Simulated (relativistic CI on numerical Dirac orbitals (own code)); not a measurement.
Am LXXI: computed level list

Calculated at this level of theory: Dirac-Coulomb-Breit CI, orbitals from a KLI potential per configuration, a model potential for QED, unscaled Slater integrals (own radial code, finite nucleus).

Configurations in the expansion (outside the closed core [Ne]): 3s2 3p6 3d7, 3s2 3p5 3d8, 3s2 3p4 3d9, 3s 3p6 3d8, 3p6 3d9, 3s 3p5 3d9, 3s2 3p6 3d6 4s, 3s2 3p6 3d6 4p, 3s2 3p4 3d8 4s, 3s2 3p6 3d6 4d, 3s2 3p5 3d7 4s, 3s2 3p4 3d8 4p, 3s2 3p6 3d6 4f, 3s2 3p5 3d7 4p, 3s2 3p6 3d5 4s2, 3s 3p6 3d7 4s. Levels of other configurations are missing.

The lowest level is 3s2 3p6 3d7 4F_9/2, with 53 % of that term; Hund's rules for 3s2 3p6 3d7 give 4F with J = 9/2, in agreement.

```tsv
No.	Configuration	Term	J	E (eV)	%	Next component (%)	jj configuration (%)
1	3s2 3p6 3d7	4F	9/2	0.00	53	40 2G	3d5/2^3 (100)
2	3s2 3p6 3d7	2P	3/2	18.73	49	30 2D	3d5/2^3 (100)
3	3s2 3p6 3d7	2D	5/2	30.02	53	21 4P	3d5/2^3 (99)
4	3s2 3p6 3d7	4F	7/2	222.16	81	18 2G	3d3/2^3 3d5/2^4 (100)
5	3s2 3p6 3d7	4F	9/2	229.94	41	37 2H	3d3/2^3 3d5/2^4 (100)
6	3s2 3p6 3d7	4P	3/2	236.75	38	32 2D	3d3/2^3 3d5/2^4 (100)
7	3s2 3p6 3d7	4P	5/2	240.17	54	25 2D	3d3/2^3 3d5/2^4 (99)
8	3s2 3p6 3d7	2P	1/2	240.96	52	48 4P	3d3/2^3 3d5/2^4 (100)
9	3s2 3p6 3d7	2H	11/2	241.09	100		3d3/2^3 3d5/2^4 (100)
10	3s2 3p6 3d7	2F	7/2	253.06	63	34 2G	3d3/2^3 3d5/2^4 (100)
11	3s2 3p6 3d7	2F	5/2	258.14	57	32 2D	3d3/2^3 3d5/2^4 (100)
12	3s2 3p6 3d7	2D	3/2	285.21	89	7 2P	3d3/2^3 3d5/2^4 (100)
13	3s2 3p6 3d7	4F	5/2	453.34	70	26 2D	3d3/2^2 3d5/2^5 (100)
14	3s2 3p6 3d7	4P	3/2	460.04	37	36 4F	3d3/2^2 3d5/2^5 (100)
15	3s2 3p6 3d7	2H	9/2	464.48	55	38 2G	3d3/2^2 3d5/2^5 (100)
16	3s2 3p6 3d7	4P	1/2	467.55	52	48 2P	3d3/2^2 3d5/2^5 (100)
17	3s2 3p6 3d7	2G	7/2	468.06	48	36 2F	3d3/2^2 3d5/2^5 (99)
18	3s2 3p6 3d7	2D	5/2	504.39	63	23 2F	3d3/2^2 3d5/2^5 (100)
19	3s2 3p6 3d7	2D	3/2	693.79	49	30 4F	3d3/2 3d5/2^6 (100)
20	3s2 3p5 3d8	4G°	11/2	703.43	86	14 2H°	3p3/2^3 3d5/2^4 (99)
21	3s2 3p5 3d8	2D°	5/2	720.16	55	18 2F°	3p3/2^3 3d5/2^4 (100)
22	3s2 3p5 3d8	2F°	7/2	722.09	53	39 4D°	3p3/2^3 3d5/2^4 (100)
23	3s2 3p5 3d8	4F°	9/2	729.48	56	37 2G°	3p3/2^3 3d5/2^4 (100)
24	3s2 3p5 3d8	2P°	1/2	747.41	55	29 2S°	3p3/2^3 3d5/2^4 (99)
25	3s2 3p5 3d8	2F°	7/2	766.44	43	41 4D°	3p3/2^3 3d5/2^4 (99)
26	3s2 3p5 3d8	2P°	3/2	768.43	60	14 4D°	3p3/2^3 3d5/2^4 (100)
27	3s2 3p5 3d8	2D°	5/2	770.22	57	17 2F°	3p3/2^3 3d5/2^4 (99)
28	3s2 3p5 3d8	2P°	3/2	783.32	45	27 2D°	3p3/2^3 3d5/2^4 (99)
29	3s2 3p5 3d8	4G°	9/2	935.99	64	23 2G°	3p3/2^3 3d3/2^3 3d5/2^5 (100)
30	3s2 3p5 3d8	4F°	7/2	943.80	33	30 4D°	3p3/2^3 3d3/2^3 3d5/2^5 (100)
31	3s2 3p5 3d8	4P°	5/2	960.21	48	23 4D°	3p3/2^3 3d3/2^3 3d5/2^5 (100)
32	3s2 3p5 3d8	2D°	3/2	961.02	45	39 4D°	3p3/2^3 3d3/2^3 3d5/2^5 (99)
33	3s2 3p5 3d8	4D°	5/2	961.27	49	31 2F°	3p3/2^3 3d3/2^3 3d5/2^5 (100)
34	3s2 3p5 3d8	2S°	1/2	962.55	36	22 4P°	3p3/2^3 3d3/2^3 3d5/2^5 (100)
35	3s2 3p5 3d8	2H°	11/2	963.19	86	14 4G°	3p3/2^3 3d3/2^3 3d5/2^5 (99)
36	3s2 3p5 3d8	2G°	7/2	969.76	49	36 2F°	3p3/2^3 3d3/2^3 3d5/2^5 (100)
37	3s2 3p5 3d8	4D°	5/2	982.59	34	34 2D°	3p3/2^3 3d3/2^3 3d5/2^5 (98)
38	3s2 3p5 3d8	2G°	7/2	987.21	36	25 4F°	3p3/2^3 3d3/2^3 3d5/2^5 (98)
39	3s2 3p5 3d8	4S°	3/2	990.19	40	24 2P°	3p3/2^3 3d3/2^3 3d5/2^5 (99)
40	3s2 3p5 3d8	2G°	9/2	991.33	64	19 2H°	3p3/2^3 3d3/2^3 3d5/2^5 (100)
41	3s2 3p5 3d8	2D°	3/2	1004.52	55	16 4P°	3p3/2^3 3d3/2^3 3d5/2^5 (99)
42	3s2 3p5 3d8	2F°	5/2	1009.42	74	17 2D°	3p3/2^3 3d3/2^3 3d5/2^5 (100)
43	3s2 3p5 3d8	2P°	1/2	1011.42	65	26 4D°	3p3/2^3 3d3/2^3 3d5/2^5 (99)
44	3s2 3p5 3d8	4D°	3/2	1187.27	29	27 4F°	3p3/2^3 3d3/2^2 3d5/2^6 (100)
45	3s2 3p5 3d8	2G°	7/2	1198.22	37	29 2F°	3p3/2^3 3d3/2^2 3d5/2^6 (99)
46	3s2 3p5 3d8	4D°	1/2	1198.90	63	33 2P°	3p3/2^3 3d3/2^2 3d5/2^6 (99)
47	3s2 3p5 3d8	2D°	5/2	1199.49	30	25 2F°	3p3/2^3 3d3/2^2 3d5/2^6 (99)
48	3s2 3p5 3d8	2P°	3/2	1235.11	48	18 4D°	3p3/2^3 3d3/2^2 3d5/2^6 (99)
49	3s2 3p4 3d9	2F	7/2	1456.83	50	40 4D	3p3/2^2 3d5/2^5 (100)
50	3s2 3p4 3d9	4F	9/2	1459.45	68	32 2G	3p3/2^2 3d5/2^5 (100)
51	3s2 3p4 3d9	2P	1/2	1473.60	71	17 2S	3p3/2^2 3d5/2^5 (100)
52	3s2 3p4 3d9	2D	5/2	1499.83	70	22 4D	3p3/2^2 3d5/2^5 (100)
53	3s2 3p4 3d9	2P	3/2	1510.37	47	32 2D	3p3/2^2 3d5/2^5 (99)
54	3s2 3p4 3d9	2D	5/2	1515.80	50	28 4P	3p3/2^2 3d5/2^5 (98)
55	3s2 3p4 3d9	4P	3/2	1703.93	29	26 2D	3p3/2^2 3d3/2^3 3d5/2^6 (100)
56	3s2 3p4 3d9	2F	7/2	1713.64	36	31 2G	3p3/2^2 3d3/2^3 3d5/2^6 (100)
57	3s2 3p4 3d9	4P	1/2	1716.23	57	18 2P	3p3/2^2 3d3/2^3 3d5/2^6 (99)
58	3s2 3p4 3d9	2F	5/2	1717.16	35	27 4D	3p3/2^2 3d3/2^3 3d5/2^6 (98)
59	3s2 3p4 3d9	2D	3/2	1745.42	71	14 4D	3p3/2^2 3d3/2^3 3d5/2^6 (99)
60	3s2 3p5 3d8	4D°	7/2	1861.92	45	25 2F°	3p1/2 3p3/2^4 3d5/2^4 (100)
61	3s2 3p5 3d8	2G°	9/2	1874.53	46	23 4G°	3p1/2 3p3/2^4 3d5/2^4 (99)
62	3s2 3p5 3d8	2P°	3/2	1878.38	31	30 2D°	3p1/2 3p3/2^4 3d5/2^4 (100)
63	3s2 3p5 3d8	2F°	5/2	1885.22	40	33 2D°	3p1/2 3p3/2^4 3d5/2^4 (100)
64	3s2 3p5 3d8	2P°	1/2	1913.64	67	23 4D°	3p1/2 3p3/2^4 3d5/2^4 (99)
65	3s2 3p5 3d8	4G°	7/2	2064.16	47	23 2G°	3p1/2 3p3/2^4 3d3/2^3 3d5/2^5 (100)
66	3s2 3p5 3d8	4F°	5/2	2065.60	26	23 2D°	3p1/2 3p3/2^4 3d3/2^3 3d5/2^5 (100)
67	3s2 3p5 3d8	4D°	3/2	2073.51	40	24 2D°	3p1/2 3p3/2^4 3d3/2^3 3d5/2^5 (100)
68	3s2 3p5 3d8	4P°	1/2	2077.88	50	28 4D°	3p1/2 3p3/2^4 3d3/2^3 3d5/2^5 (100)
69	3s2 3p5 3d8	2H°	9/2	2082.40	62	29 2G°	3p1/2 3p3/2^4 3d3/2^3 3d5/2^5 (100)
70	3s2 3p5 3d8	2D°	5/2	2115.20	31	26 4D°	3p1/2 3p3/2^4 3d3/2^3 3d5/2^5 (100)
```

Energies count from the lowest computed level; ° marks odd parity. Filled j subshells are mostly left out of the jj labels.

The mean weight of the leading LS term, summed over parents, in these 70 levels is 52 %, and that of the leading jj configuration (from the same eigenvectors) 99 %, so the LS labels are nominal.

At this charge energies of transitions that change n are usually good to better than 1 %, and those within a shell (Δn = 0) to a few per cent.

LS names give the leading component of a level, which can be under half, so a name can repeat, a term be missing and a line seem to break the LS rules.

The run behind this took 1.8 s (wall time) on one thread (processor not recorded).
